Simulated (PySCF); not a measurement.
AlF3 (SMILES [F][Al]([F])[F]), singlet, geometry from GFN2-xTB (such geometries of metal compounds can be far from the true shape).

The PySCF input:
```python
from pyscf import gto, scf, dft

mol = gto.Mole()
mol.atom = '''
    Al    0.000000   -0.000000   -0.000000
    F    -0.020933    1.630854    0.037916
    F     1.423183   -0.797103   -0.027175
    F    -1.402250   -0.833751   -0.010741
'''
mol.basis = 'def2-tzvp'
mol.charge = 0
mol.spin = 0
mol.verbose = 5
mol.build()

mf = dft.RKS(mol)
mf.xc = 'camb3lyp'
mf.kernel()
```

Q: What is the computed total energy (CAMB3LYP/def2-TZVP (PySCF))?

A: -542.2817 Eh

Q: Give the dipole moment at the level CAMB3LYP/def2-TZVP.

A: 0.00 D

Q: Give the number of basis functions at the level CAMB3LYP/def2-TZVP.

A: 130

Q: Predict the Mulliken (on the basis functions themselves) charges in atom order from CAMB3LYP/def2-TZVP.

A: Al1 0.95, F2 -0.32, F3 -0.32, F4 -0.32

Q: What HOMO energy does CAMB3LYP/def2-TZVP give?

A: -13.32 eV

Q: What HOMO-LUMO gap does CAMB3LYP/def2-TZVP give?

A: 12.60 eV
